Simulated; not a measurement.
Reactions of ClH$_{2}$InOS, SMILES `[OH][In]([SH])[Cl]`.

Gas-phase electronic energies from the program, PBE0-D4/def2-TZVP geometries. CCSD(T)/CBS adds triple-zeta CCSD(T) − MP2 to the extrapolated MP2 energy (def2 sets, frozen cores). This one scheme is used for every species, atoms too. Functionals use def2-TZVPP. Open shells (•) are unrestricted, without spin–orbit coupling. Spin–orbit coupling would lower the free atoms: a little for Cl, O, S; strongly for In. Elements past krypton have def2 core potentials. Bonds to Br, In are less sure, by a few kJ/mol each and by 10 to 20 or more in all where they break to atoms, as the def2 sets lack core-valence functions. Scalar relativity is left out up to krypton. Each species was taken in one conformer, which may not be the lowest.

| reaction | CCSD(T)/CBS(def2) (kJ/mol) |
| --- | --- |
| `[OH][In]([SH])[Cl]` + HBr → `[OH][In]([Cl])[Br]` + H₂S | ? |
| `[OH][In]([SH])[Cl]` + HCl → `[SH][In]([Cl])[Cl]` + H₂O | -85 |
| `[OH][In]([SH])[Cl]` + H₂S → `[OH][In]([SH])[SH]` + HCl | 25 |
| `[OH][In]([SH])[Cl]` → Cl• + 2 H• + In• + O• + S• | ? |
| `[OH][In]([SH])[Cl]` + H₂ → `[OH][InH][Cl]` + H₂S | 64 |
| `[OH][In]([SH])[Cl]` + NH₃ → `[NH2][In]([OH])[SH]` + HCl | 108 |
| `[OH][In]([SH])[Cl]` + CH₄ → `[CH3][In]([SH])[Cl]` + H₂O | 35 |
| `[OH][In]([SH])[Cl]` + H₂O → `[OH][In]([OH])[SH]` + HCl | 91 |
| `[OH][In]([SH])[Cl]` + `CNC` → `C[N](C)[In]([OH])[Cl]` + H₂S | 77 |
| `[OH][In]([SH])[Cl]` + `O[SiH3]` → `[SiH3][O][In]([SH])[Cl]` + H₂O | ? |

(1) Fill in the missing values. (Estimate.)

Largest T1 diagnostic: 0.016, for `[OH][In]([OH])[SH]`.

Results:

(1) Computed: `[OH][In]([SH])[Cl]` + HBr → `[OH][In]([Cl])[Br]` + H₂S: -37.7 kJ/mol; `[OH][In]([SH])[Cl]` → Cl• + 2 H• + In• + O• + S•: +1754.1 kJ/mol; `[OH][In]([SH])[Cl]` + `O[SiH3]` → `[SiH3][O][In]([SH])[Cl]` + H₂O: -20.0 kJ/mol.

Wall times of runs on species here (2 to 13 atoms): PBE0-D4/def2-TZVPP single point (19 runs), 0.05 to 7 s each on 2 to 4 threads, plus one NVIDIA H100 GPU for one of the runs; PBE0-D4/def2-TZVP vibrational analysis (16 runs), 0.15 s to 1.9 min each on 2 to 4 threads. They ran on various AMD EPYC and Arm Neoverse processors (where recorded). Some hosts and some GPUs were shared with other jobs. The program was a development build.
